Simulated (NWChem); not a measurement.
```tsv
	SMILES	formula	geometry optimised at
A	[F][Al]([F])[Cl]	AlClF2	PBE0/def2-SVP
B	C/C([SiH3])=C/F	C3H7FSi	PBE0/def2-SVP
C	NC=C=C[SiH3]	C3H7NSi	PBE0/def2-SVP
D	[Si](F)(F)(O)O	SiH2O2F2	PBE0/def2-SVP
```

**Question.** Rank by dipole moment, lowest first, as NWChem gives it at PBE/6-31G*. Flexible species stand in one conformer each, which need not be the lowest.

**Answer.** A (0.08 D), D (0.36 D), B (1.59 D), C (2.40 D)
